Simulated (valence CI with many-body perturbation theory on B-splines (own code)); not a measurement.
## Energy levels of Th83+

Calculated by relativistic CI+MBPT: five valence electrons over a frozen Dirac-Fock core [He], radial functions for each j: 11 s, 11 p, 10 d, 8 f, 5 g, 2 h, with the one-electron correlation potential Σ1, the two-electron term Σ2, the three-electron term Σ3, Breit, model QED; selected CI, second order for the rest, scaled by the run's own slope (own B-spline code, finite nucleus).

The last digits are not significant, and no measured levels were compared; by estimate large intervals hold to a few tenths of a per cent, small ones and those within an open d or f shell to about a per cent. Among the levels kept, up to 7100 cm⁻¹ of a level comes from second order outside the variational space, and about a tenth of that is noise between levels of different J, which matters for small intervals.

Levels 91 to 135 of 212, with energies above the lowest level, (2s^2 2p1/2^2 2p3/2) J=3/2. "Leading %" is the weight of the configuration and term that name the level; weights of strongly mixed levels are sums over their largest components and can fall short. In the jj column 3d3/2^4 stands for four electrons in 3d with j = 3/2. Lifetimes count E1, E2, E3, M1 and M2 decay at the calculated energies, and are blank where another channel may lead or the interval is too uncertain; long ones can be off by a factor of two.

| No. | Configuration | Term | J | E (eV) | Leading % | Leading jj | Lifetime | Second component |
| --- | --- | --- | --- | --- | --- | --- | --- | --- |
| 91 | 2s²2p²3p | ⁴P° | 3/2 | 20314 | 28 | 2s^2 2p3/2^2 3p1/2 (98 %) | 73.4 fs | 19 % 2s²2p²3p ⁴S° |
| 92 | 2s²2p²3p | ²D° | 5/2 | 20314 | 37 | 2s^2 2p3/2^2 3p1/2 (98 %) | 75.2 fs | 26 % 2s²2p²3p ²F° |
| 93 | 2s²2p²3p | ²P° | 1/2 | 20398 | 74 | 2s^2 2p3/2^2 3p1/2 (98 %) | 77.9 fs | 18 % 2s²2p²3p ⁴D° |
| 94 | 2s2p³3s | ⁶S° | 5/2 | 20479 | 50 | 2s 2p1/2 2p3/2^2 3s (100 %) | 4.93 fs | 41 % 2s2p³3s ⁴D° |
| 95 | 2s2p³3s | ⁴S° | 3/2 | 20519 | 49 | 2s 2p1/2 2p3/2^2 3s (99 %) | 1.28 fs | 31 % 2s2p³3s ⁴D° |
| 96 | 2s2p³3s | ⁴D° | 7/2 | 20524 | 100 | 2s 2p1/2 2p3/2^2 3s (100 %) | 3.86 fs |  |
| 97 | 2s2p³3s | ²D° | 5/2 | 20563 | 76 | 2s 2p1/2 2p3/2^2 3s (100 %) | 1.36 fs | 22 % 2s2p³3s ⁴D° |
| 98 | 2s2p³3p | ⁶P | 3/2 | 20627 | 41 | 2s 2p1/2 2p3/2^2 3p1/2 (100 %) | 2.05 fs | 20 % 2s2p³3p ⁴D |
| 99 | 2s2p³3s | ⁴P° | 1/2 | 20629 | 85 | 2s 2p1/2 2p3/2^2 3s (100 %) | 2.13 fs | 15 % 2s2p³3s ²P° |
| 100 | 2s2p³3p | ⁴F | 5/2 | 20640 | 29 | 2s 2p1/2 2p3/2^2 3p1/2 (100 %) | 1.13 fs | 22 % 2s2p³3p ⁴P |
| 101 | 2s2p³3s | ²S° | 1/2 | 20661 | 55 | 2s 2p1/2 2p3/2^2 3s (100 %) | 1.06 fs | 44 % 2s2p³3s ⁴D° |
| 102 | 2s2p³3s | ⁴P° | 3/2 | 20664 | 41 | 2s 2p1/2 2p3/2^2 3s (100 %) | 1.70 fs | 24 % 2s2p³3s ²P° |
| 103 | 2s2p³3s | ²D° | 3/2 | 20665 | 62 | 2s 2p1/2 2p3/2^2 3s (100 %) | 1.26 fs | 13 % 2s2p³3s ⁴P° |
| 104 | 2s2p³3s | ⁴S° | 3/2 | 20671 | 38 | 2s 2p1/2 2p3/2^2 3s (100 %) | 2.86 fs | 34 % 2s2p³3s ²D° |
| 105 | 2s2p³3p | ²F | 7/2 | 20673 | 44 | 2s 2p1/2 2p3/2^2 3p1/2 (100 %) | 833 as | 33 % 2s2p³3p ⁴F |
| 106 | 2s2p³3s | ²D° | 5/2 | 20676 | 85 | 2s 2p1/2 2p3/2^2 3s (100 %) | 2.85 fs | 11 % 2s2p³3s ⁴D° |
| 107 | 2s2p³3s | ²P° | 1/2 | 20707 | 96 | 2s 2p1/2 2p3/2^2 3s (100 %) | 2.32 fs |  |
| 108 | 2s2p³3p | ⁴P | 5/2 | 20732 | 51 | 2s 2p1/2 2p3/2^2 3p1/2 (100 %) | 1.27 fs | 26 % 2s2p³3p ²D |
| 109 | 2s2p³3p | ⁴D | 1/2 | 20774 | 71 | 2s 2p1/2 2p3/2^2 3p1/2 (100 %) | 1.82 fs | 22 % 2s2p³3p ²P |
| 110 | 2s2p³3p | ⁴P | 1/2 | 20796 | 52 | 2s 2p1/2 2p3/2^2 3p1/2 (100 %) | 749 as | 26 % 2s2p³3p ²P |
| 111 | 2s2p³3p | ²P | 3/2 | 20798 | 29 | 2s 2p1/2 2p3/2^2 3p1/2 (100 %) | 843 as | 27 % 2s2p³3p ⁴F |
| 112 | 2s2p³3p | ²F | 5/2 | 20802 | 62 | 2s 2p1/2 2p3/2^2 3p1/2 (100 %) | 1.22 fs | 17 % 2s2p³3p ²D |
| 113 | 2s2p³3p | ⁴D | 3/2 | 20808 | 36 | 2s 2p1/2 2p3/2^2 3p1/2 (100 %) | 797 as | 36 % 2s2p³3p ²D |
| 114 | 2s2p³3p | ²P | 3/2 | 20871 | 40 | 2s 2p1/2 2p3/2^2 3p1/2 (100 %) | 1.05 fs | 24 % 2s2p³3p ²D |
| 115 | 2s2p³3p | ⁴P | 1/2 | 20873 | 42 | 2s 2p1/2 2p3/2^2 3p1/2 (100 %) | 1.39 fs | 33 % 2s2p³3p ²S |
| 116 | 2s²2p²5s | ⁴P | 1/2 | 21124 | 45 | 2s^2 2p1/2^2 5s (100 %) | 3.67 fs | 32 % 2s²2p²5s ²S |
| 117 | 2p⁴3s | ⁴P | 5/2 | 21127 | 67 | 2p1/2^2 2p3/2^2 3s (99 %) | 3.98 fs | 32 % 2p⁴3s ²D |
| 118 | 2p⁴3s | ²P | 3/2 | 21143 | 55 | 2p1/2^2 2p3/2^2 3s (99 %) | 1.26 fs | 32 % 2p⁴3s ²D |
| 119 | 2s²2p²5p | ²P° | 1/2 | 21154 | 48 | 2s^2 2p1/2^2 5p1/2 (100 %) | 4.93 fs | 38 % 2s²2p²5p ⁴D° |
| 120 | 2p⁴3s | ²S | 1/2 | 21220 | 65 | 2p1/2^2 2p3/2^2 3s (99 %) | 2.10 fs | 23 % 2p⁴3s ⁴P |
| 121 | 2p⁴3p | ⁴P° | 3/2 | 21268 | 30 | 2p1/2^2 2p3/2^2 3p1/2 (99 %) | 493 as | 18 % 2p⁴3p ⁴S° |
| 122 | 2p⁴3p | ²D° | 5/2 | 21268 | 36 | 2p1/2^2 2p3/2^2 3p1/2 (99 %) | 496 as | 26 % 2p⁴3p ⁴D° |
| 123 | 2s²2p²3p | ⁴D° | 7/2 | 21333 | 65 | 2s^2 2p3/2^2 3p3/2 (99 %) | 36.9 fs | 34 % 2s²2p²3p ²F° |
| 124 | 2s²2p²3p | ²D° | 5/2 | 21333 | 52 | 2s^2 2p3/2^2 3p3/2 (99 %) | 35.5 fs | 38 % 2s²2p²3p ⁴P° |
| 125 | 2s²2p²3p | ²P° | 1/2 | 21335 | 52 | 2s^2 2p3/2^2 3p3/2 (99 %) | 34.0 fs | 36 % 2s²2p²3p ²S° |
| 126 | 2p⁴3p | ²P° | 1/2 | 21354 | 73 | 2p1/2^2 2p3/2^2 3p1/2 (99 %) | 493 as | 19 % 2p⁴3p ⁴D° |
| 127 | 2s²2p²5p | ²P° | 3/2 | 21374 | 36 | 2s^2 2p1/2^2 5p3/2 (100 %) | 9.57 fs | 19 % 2s²2p²5p ⁴D° |
| 128 | 2s²2p²5d | ²D | 3/2 | 21395 | 44 | 2s^2 2p1/2^2 5d3/2 (100 %) | 3.13 fs | 32 % 2s²2p²5d ⁴F |
| 129 | 2s²2p²3p | ²P° | 3/2 | 21401 | 61 | 2s^2 2p3/2^2 3p3/2 (99 %) | 29.5 fs | 14 % 2s²2p²3p ²D° |
| 130 | 2s²2p²3p | ²P° | 3/2 | 21437 | 61 | 2s^2 2p3/2^2 3p3/2 (99 %) | 35.5 fs | 14 % 2s²2p²3p ²D° |
| 131 | 2s²2p²5d | ²D | 5/2 | 21453 | 38 | 2s^2 2p1/2^2 5d5/2 (100 %) | 1.31 fs | 18 % 2s²2p²5d ⁴D |
| 132 | 2s²2p²5f | ²F° | 5/2 | 21464 | 42 | 2s^2 2p1/2^2 5f5/2 (100 %) | 2.60 fs | 29 % 2s²2p²5f ⁴G° |
| 133 | 2s²2p²3d | ²F | 7/2 | 21485 | 38 | 2s^2 2p3/2^2 3d3/2 (99 %) | 296 as | 30 % 2s²2p²3d ²G |
| 134 | 2s²2p²3d | ²D | 3/2 | 21486 | 28 | 2s^2 2p3/2^2 3d3/2 (99 %) | 283 as | 27 % 2s²2p²3d ⁴P |
| 135 | 2s²2p²3d | ²F | 5/2 | 21487 | 28 | 2s^2 2p3/2^2 3d3/2 (98 %) | 270 as | 28 % 2s²2p²3d ⁴D |

Where two levels of one J and parity lie close, their mixing, g and order are uncertain.

The calculation behind this took 2.5 min of wall time on one thread of Arm Neoverse V2. The host was shared with other jobs, which can slow a run.
